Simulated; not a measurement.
Reaction (substitution at a C–S bond): `SCBCl` + `[OH][GeH3]` → `ClBC[O][GeH3]` + H₂S

Gas-phase electronic energies from the program, PBE0-D4/def2-TZVP geometries. CCSD(T)/CBS adds triple-zeta CCSD(T) − MP2 to the extrapolated MP2 energy (def2 sets, frozen cores). This one scheme is used for every species. DFT in def2-TZVPP. For Ge outer-core shells are correlated without core-valence functions, which leaves a few kJ/mol of doubt a bond. Scalar relativity is left out up to krypton. One conformer a species, not always the lowest.

Q: Is it downhill or uphill in electronic energy at CCSD(T)/CBS, and by how much? (An estimate is asked.)

A: Computed: Uphill: ΔE = +11.1 kcal/mol.

Q: What do these levels give: PBE-D4, r2SCAN-D4, PBE0-D4, ωB97X-V, ωB97M-V, PBE, r2SCAN, PBE0, HF/def2-TZVPP, SCS-MP2/def2-TZVPP, MP2/def2-QZVPP, SCS-MP2/def2-QZVPP? (An estimate is asked.)

A: The calculation gave: PBE-D4 10.4, r2SCAN-D4 10.3, PBE0-D4 10.9, ωB97X-V 9.9, ωB97M-V 10.4, PBE 10.9, r2SCAN 10.5, PBE0 11.4, HF/def2-TZVPP 10.0, SCS-MP2/def2-TZVPP 11.1, MP2/def2-QZVPP 12.5, SCS-MP2/def2-QZVPP 11.8 kcal/mol.

Largest T1 diagnostic among the species: 0.012.

Wall-clock times of runs on species here (3 to 11 atoms): B97M-V/def2-TZVPP single point (3 runs), 0.55 to 11 s each; CCSD(T)/def2-TZVPP single point (4 runs), 0.3 s to 3 min each. They ran on 2 to 4 threads of various Intel Xeon processors (where recorded). Some hosts were shared, and the program was a development build.
